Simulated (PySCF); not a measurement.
PySCF job for Si(F)(OH)(NH2)2 (FH₅N₂OSi), SMILES N[Si](F)(O)N, PBE/def2-TZVP. Geometry: B3LYP-D3(BJ)/def2-SVP. The structure was generated by enumeration, and PubChem lists no compound with its InChIKey, so it may never have been made. The values are those of a single conformer.

```python
import numpy as np
from pyscf import gto, scf, dft, lo
from pyscf.data import radii
from pyscf.prop.polarizability import rks as pol

mol = gto.M(
    atom='''
    N    -0.94014327    1.41253693    0.18488606
    Si   -0.00767082    0.00466533    0.01264567
    N     1.63305811    0.38810244    0.30186075
    O    -0.77266768   -1.11553371    0.97115904
    F     0.03819286   -0.67387894   -1.47530901
    H    -0.62494526    2.30774903   -0.16819336
    H    -1.93856482    1.37589427    0.35315430
    H     2.37756229   -0.12999257   -0.15121381
    H     1.93057327    0.80167023    1.17828642
    H    -0.65003221   -2.03593120    0.71220807
    ''',
    basis='def2-TZVP',
    charge=0,
    spin=0,
    max_memory=1600,
    verbose=4,
)
mf = dft.RKS(mol, xc='pbe').density_fit(auxbasis='def2-universal-jkfit')
mf.grids.level = 3
mf.conv_tol = 1e-10
mf.max_cycle = 100
mf.kernel()
mf.analyze()

# [left out here: the lines that compute and print the populations, bond orders and multipoles]
```

Output:

```
PySCF version 2.14.0

[INPUT] verbose = 4
[INPUT] num. atoms = 10
[INPUT] num. electrons = 50
[INPUT] charge = 0
[INPUT] spin (= nelec alpha-beta = 2S) = 0
[INPUT] symmetry False subgroup None
[INPUT] Mole.unit = angstrom
[INPUT] Symbol           X                Y                Z      unit          X                Y                Z       unit  Magmom
[INPUT]  1 N     -0.940143270000   1.412536930000   0.184886060000 AA   -1.776613298153   2.669307938534   0.349384017650 Bohr   0.0
[INPUT]  2 Si    -0.007670820000   0.004665330000   0.012645670000 AA   -0.014495748951   0.008816195981   0.023896852962 Bohr   0.0
[INPUT]  3 N      1.633058110000   0.388102440000   0.301860750000 AA    3.086032573400   0.733407319875   0.570434145256 Bohr   0.0
[INPUT]  4 O     -0.772667680000  -1.115533710000   0.971159040000 AA   -1.460130300503  -2.108053194620   1.835224608996 Bohr   0.0
[INPUT]  5 F      0.038192860000  -0.673878940000  -1.475309010000 AA    0.072174045314  -1.273446637712  -2.787929978003 Bohr   0.0
[INPUT]  6 H     -0.624945260000   2.307749030000  -0.168193360000 AA   -1.180975384245   4.361013630931  -0.317839386370 Bohr   0.0
[INPUT]  7 H     -1.938564820000   1.375894270000   0.353154300000 AA   -3.663356584517   2.600063346658   0.667364906712 Bohr   0.0
[INPUT]  8 H      2.377562290000  -0.129992570000  -0.151213810000 AA    4.492941572194  -0.245650355528  -0.285752687152 Bohr   0.0
[INPUT]  9 H      1.930573270000   0.801670230000   1.178286420000 AA    3.648254743706   1.514937176917   2.226638630094 Bohr   0.0
[INPUT] 10 H     -0.650032210000  -2.035931200000   0.712208070000 AA   -1.228382849046  -3.847352376457   1.345878196005 Bohr   0.0

nuclear repulsion = 262.938691095978
number of shells = 77
number of NR pGTOs = 287
number of NR cGTOs = 191
basis = def2-TZVP
ecp = {}


[settings echo left out]
init E= -577.273180599813
  HOMO = -0.322548899059388  LUMO = -0.0443999817640015  gap/eV = 7.56882
cycle= 1 E= -576.708018603053  delta_E= 0.565  |g|= 1.17  |ddm|= 2.48
  HOMO = -0.0780933674986247  LUMO = 0.0285076109689389  gap/eV = 2.90076
cycle= 2 E= -576.037819993767  delta_E= 0.67  |g|= 2.22  |ddm|= 2.49
  HOMO = -0.218941772727051  LUMO = -0.00894057034446348  gap/eV = 5.71442
cycle= 3 E= -576.945608624431  delta_E= -0.908  |g|= 0.197  |ddm|= 1.96
  HOMO = -0.234598477854053  LUMO = -0.00865035182531308  gap/eV = 6.14836
cycle= 4 E= -576.950402663283  delta_E= -0.00479  |g|= 0.125  |ddm|= 0.186
  HOMO = -0.226745392765896  LUMO = -0.00683063779410531  gap/eV = 5.98419
cycle= 5 E= -576.953163887567  delta_E= -0.00276  |g|= 0.0122  |ddm|= 0.0676
  HOMO = -0.226216975390738  LUMO = -0.00668757656677824  gap/eV = 5.97370
cycle= 6 E= -576.953183982157  delta_E= -2.01e-05  |g|= 0.00597  |ddm|= 0.011
  HOMO = -0.226529689406368  LUMO = -0.00686304931718456  gap/eV = 5.97743
cycle= 7 E= -576.953190145471  delta_E= -6.16e-06  |g|= 0.002  |ddm|= 0.00443
  HOMO = -0.226510894508313  LUMO = -0.00688479797870463  gap/eV = 5.97633
cycle= 8 E= -576.953190774263  delta_E= -6.29e-07  |g|= 0.000606  |ddm|= 0.00148
  HOMO = -0.226511235494701  LUMO = -0.00688249375471071  gap/eV = 5.97640
cycle= 9 E= -576.953190842302  delta_E= -6.8e-08  |g|= 7.84e-05  |ddm|= 0.000484
  HOMO = -0.226507443408968  LUMO = -0.00688271729405911  gap/eV = 5.97629
cycle= 10 E= -576.953190842963  delta_E= -6.61e-10  |g|= 4.79e-05  |ddm|= 6.77e-05
  HOMO = -0.226513709774991  LUMO = -0.00688283725341435  gap/eV = 5.97646
cycle= 11 E= -576.95319084334  delta_E= -3.77e-10  |g|= 2.09e-05  |ddm|= 3.82e-05
  HOMO = -0.226511685536275  LUMO = -0.00688270514509471  gap/eV = 5.97641
cycle= 12 E= -576.953190843432  delta_E= -9.19e-11  |g|= 2.55e-06  |ddm|= 1.29e-05
  HOMO = -0.226511610958457  LUMO = -0.00688273544743304  gap/eV = 5.97641
Extra cycle  E= -576.953190843429  delta_E= 3.07e-12  |g|= 4.43e-06  |ddm|= 4.65e-06
converged SCF energy = -576.953190843429
**** SCF Summaries ****
Total Energy =                        -576.953190843428956
Nuclear Repulsion Energy =             262.938691095978015
One-electron Energy =                -1320.906469733826270
Two-electron Energy =                  481.014587794419299
Two-electron Coulomb Energy =          536.411977681531880
DFT Exchange-Correlation Energy =      -55.397389887112602
HOMO-LUMO gap [eV] =                     5.976406112668987
**** MO energy ****
MO #1   energy= -65.4389887080146  occ= 2
MO #2   energy= -24.2223956274323  occ= 2
MO #3   energy= -18.7440239556748  occ= 2
MO #4   energy= -13.9642871390264  occ= 2
MO #5   energy= -13.9637363575408  occ= 2
MO #6   energy= -5.07666284648799  occ= 2
MO #7   energy= -3.48905986099629  occ= 2
MO #8   energy= -3.48660353182256  occ= 2
MO #9   energy= -3.48589996355147  occ= 2
MO #10  energy= -1.05632741998055  occ= 2
MO #11  energy= -0.908966047003261 occ= 2
MO #12  energy= -0.779219185884585 occ= 2
MO #13  energy= -0.760959554096303 occ= 2
MO #14  energy= -0.504423470943938 occ= 2
MO #15  energy= -0.457155990448848 occ= 2
[...]
pop of  0 N 4px           0.00091
pop of  0 N 4py           0.00122
pop of  0 N 4pz           0.00077
pop of  0 N 3dxy          0.00123
pop of  0 N 3dyz          0.00112
pop of  0 N 3dz^2         0.00250
pop of  0 N 3dxz          0.00059
pop of  0 N 3dx2-y2       0.00117
pop of  0 N 4dxy          0.00022
pop of  0 N 4dyz          0.00018
pop of  0 N 4dz^2         0.00032
pop of  0 N 4dxz          0.00011
pop of  0 N 4dx2-y2       0.00032
pop of  0 N 4f-3          0.00012
pop of  0 N 4f-2          0.00012
pop of  0 N 4f-1          0.00033
pop of  0 N 4f+0          0.00047
pop of  0 N 4f+1          0.00037
pop of  0 N 4f+2          0.00022
pop of  0 N 4f+3          0.00079
pop of  1 Si 1s           1.99998
pop of  1 Si 2s           1.99957
pop of  1 Si 3s           0.77021
pop of  1 Si 4s           0.00740
pop of  1 Si 5s           0.00060
pop of  1 Si 2px          1.99981
pop of  1 Si 2py          1.99981
pop of  1 Si 2pz          1.99980
pop of  1 Si 3px          0.59040
pop of  1 Si 3py          0.56848
pop of  1 Si 3pz          0.52952
pop of  1 Si 4px          0.01001
pop of  1 Si 4py          0.01006
pop of  1 Si 4pz          0.01364
pop of  1 Si 5px          0.00199
pop of  1 Si 5py          0.00208
pop of  1 Si 5pz          0.00202
pop of  1 Si 6px          0.00031
pop of  1 Si 6py          0.00027
pop of  1 Si 6pz          0.00021
pop of  1 Si 3dxy         0.01682
pop of  1 Si 3dyz         0.01838
pop of  1 Si 3dz^2        0.01240
pop of  1 Si 3dxz         0.01515
pop of  1 Si 3dx2-y2      0.01103
pop of  1 Si 4dxy         0.00354
pop of  1 Si 4dyz         0.00388
pop of  1 Si 4dz^2        0.00420
pop of  1 Si 4dxz         0.00253
pop of  1 Si 4dx2-y2      0.00314
pop of  1 Si 4f-3         0.00145
pop of  1 Si 4f-2         0.00101
pop of  1 Si 4f-1         0.00116
pop of  1 Si 4f+0         0.00128
pop of  1 Si 4f+1         0.00101
pop of  1 Si 4f+2         0.00055
pop of  1 Si 4f+3         0.00081
pop of  2 N 1s            1.99989
pop of  2 N 2s            1.32958
pop of  2 N 3s            0.00260
pop of  2 N 4s            0.00229
pop of  2 N 5s            0.00018
pop of  2 N 2px           1.34655
pop of  2 N 2py           1.61135
pop of  2 N 2pz           1.40889
pop of  2 N 3px           0.00202
pop of  2 N 3py           0.01879
pop of  2 N 3pz           0.00869
pop of  2 N 4px           0.00135
pop of  2 N 4py           0.00092
pop of  2 N 4pz           0.00067
pop of  2 N 3dxy          0.00127
pop of  2 N 3dyz          0.00196
pop of  2 N 3dz^2         0.00139
pop of  2 N 3dxz          0.00047
pop of  2 N 3dx2-y2       0.00177
pop of  2 N 4dxy          0.00021
pop of  2 N 4dyz          0.00023
pop of  2 N 4dz^2         0.00012
pop of  2 N 4dxz          0.00023
pop of  2 N 4dx2-y2       0.00033
pop of  2 N 4f-3          0.00043
pop of  2 N 4f-2          0.00038
pop of  2 N 4f-1          0.00040
pop of  2 N 4f+0          0.00027
pop of  2 N 4f+1          0.00024
pop of  2 N 4f+2          0.00026
pop of  2 N 4f+3          0.00031
pop of  3 O 1s            1.99993
pop of  3 O 2s            1.64524
pop of  3 O 3s            0.00387
pop of  3 O 4s            0.00124
pop of  3 O 5s            0.00015
pop of  3 O 2px           1.83686
pop of  3 O 2py           1.41762
pop of  3 O 2pz           1.80891
pop of  3 O 3px           0.00534
pop of  3 O 3py           0.00414
pop of  3 O 3pz           0.00407
pop of  3 O 4px           0.00068
pop of  3 O 4py           0.00079
pop of  3 O 4pz           0.00084
pop of  3 O 3dxy          0.00149
pop of  3 O 3dyz          0.00301
pop of  3 O 3dz^2         0.00241
pop of  3 O 3dxz          0.00330
pop of  3 O 3dx2-y2       0.00208
pop of  3 O 4dxy          0.00021
pop of  3 O 4dyz          0.00032
pop of  3 O 4dz^2         0.00028
pop of  3 O 4dxz          0.00046
pop of  3 O 4dx2-y2       0.00018
pop of  3 O 4f-3          0.00034
pop of  3 O 4f-2          0.00011
pop of  3 O 4f-1          0.00014
pop of  3 O 4f+0          0.00014
pop of  3 O 4f+1          0.00006
pop of  3 O 4f+2          0.00020
pop of  3 O 4f+3          0.00020
pop of  4 F 1s            1.99995
pop of  4 F 2s            1.85400
pop of  4 F 3s            0.00373
pop of  4 F 4s            0.00051
pop of  4 F 5s            0.00009
pop of  4 F 2px           1.92539
pop of  4 F 2py           1.89873
pop of  4 F 2pz           1.81079
pop of  4 F 3px           0.00215
pop of  4 F 3py           0.00217
pop of  4 F 3pz           0.00103
pop of  4 F 4px           0.00013
pop of  4 F 4py           0.00035
pop of  4 F 4pz           0.00108
pop of  4 F 3dxy          0.00031
pop of  4 F 3dyz          0.00253
pop of  4 F 3dz^2         0.00305
pop of  4 F 3dxz          0.00135
pop of  4 F 3dx2-y2       0.00033
pop of  4 F 4dxy          0.00006
pop of  4 F 4dyz          0.00047
pop of  4 F 4dz^2         0.00058
pop of  4 F 4dxz          0.00021
pop of  4 F 4dx2-y2       0.00007
pop of  4 F 4f-3          0.00000
pop of  4 F 4f-2          0.00002
pop of  4 F 4f-1          0.00011
pop of  4 F 4f+0          0.00008
pop of  4 F 4f+1          0.00003
pop of  4 F 4f+2          0.00003
pop of  4 F 4f+3          0.00000
pop of  5 H 1s            0.74079
pop of  5 H 2s            0.00519
pop of  5 H 3s            0.00413
pop of  5 H 2px           0.00022
pop of  5 H 2py           0.00051
pop of  5 H 2pz           0.00145
pop of  6 H 1s            0.73973
pop of  6 H 2s            0.00530
pop of  6 H 3s            0.00416
pop of  6 H 2px           0.00058
pop of  6 H 2py           0.00017
pop of  6 H 2pz           0.00139
pop of  7 H 1s            0.74350
pop of  7 H 2s            0.00516
pop of  7 H 3s            0.00407
pop of  7 H 2px           0.00037
pop of  7 H 2py           0.00125
pop of  7 H 2pz           0.00067
pop of  8 H 1s            0.74376
pop of  8 H 2s            0.00495
pop of  8 H 3s            0.00404
pop of  8 H 2px           0.00018
pop of  8 H 2py           0.00124
pop of  8 H 2pz           0.00086
pop of  9 H 1s            0.63245
pop of  9 H 2s            0.00688
pop of  9 H 3s            0.00609
pop of  9 H 2px           0.00168
pop of  9 H 2py           0.00063
pop of  9 H 2pz           0.00149
 [note: PySCF takes these on meta-Lowdin orbitals]
 ** Mulliken atomic charges  **
charge of    0N =     -0.73463
charge of    1Si =      1.39549
charge of    2N =     -0.74402
charge of    3O =     -0.74461
charge of    4F =     -0.50933
charge of    5H =      0.24770
charge of    6H =      0.24867
charge of    7H =      0.24499
charge of    8H =      0.24497
charge of    9H =      0.35077
Dipole moment(X, Y, Z, Debye):  0.79249,  0.46709,  0.71796
Mulliken charges [-0.5736  0.6933 -0.5755 -0.4843 -0.306   0.2336  0.2354  0.2327  0.2314
  0.313 ] spin [0. 0. 0. 0. 0. 0. 0. 0. 0. 0.]
lowdin charges [-0.2087 -0.288  -0.2259 -0.0981 -0.0033  0.1622  0.1633  0.1608  0.1606
  0.177 ] spin [0. 0. 0. 0. 0. 0. 0. 0. 0. 0.]
meta_lowdin charges [-0.7346  1.3955 -0.744  -0.7446 -0.5093  0.2477  0.2487  0.245   0.245
  0.3508] spin [0. 0. 0. 0. 0. 0. 0. 0. 0. 0.]
IAO charges [-0.8629  1.5727 -0.8698 -0.7892 -0.54    0.2813  0.2823  0.2783  0.2784
  0.3687] spin [0. 0. 0. 0. 0. 0. 0. 0. 0. 0.]
bond order N1-Si2: Mayer 1.209, Wiberg (Lowdin) 1.558
bond order Si2-N3: Mayer 1.196, Wiberg (Lowdin) 1.529
bond order Si2-O4: Mayer 1.236, Wiberg (Lowdin) 1.651
bond order Si2-F5: Mayer 1.106, Wiberg (Lowdin) 1.644
bond order N1-H6: Mayer 0.917, Wiberg (Lowdin) 0.950
bond order N1-H7: Mayer 0.915, Wiberg (Lowdin) 0.948
bond order N3-H8: Mayer 0.916, Wiberg (Lowdin) 0.951
bond order N3-H9: Mayer 0.916, Wiberg (Lowdin) 0.953
bond order Si2-H10: Mayer 0.030, Wiberg (Lowdin) 0.108
bond order O4-H10: Mayer 0.882, Wiberg (Lowdin) 1.020
dipole / D [0.7925 0.4671 0.718 ] traceless quadrupole (Buckingham) / D A [[  4.3827  -3.0229   2.9005]
 [ -3.0229   5.9799  -0.6095]
 [  2.9005  -0.6095 -10.3626]]
ESP charges [-0.9384  1.0253 -0.9873 -0.6638 -0.341   0.3737  0.377   0.3729  0.3837
  0.398 ]
Isotropic polarizability 42.5485916595
Polarizability anisotropy 6.88089938319
 [note: both in bohr^3; PySCF takes this anisotropy from the diagonal elements only, so it depends on the axes and lies slightly below the full tensor's]
```

Self-consistency was reached.
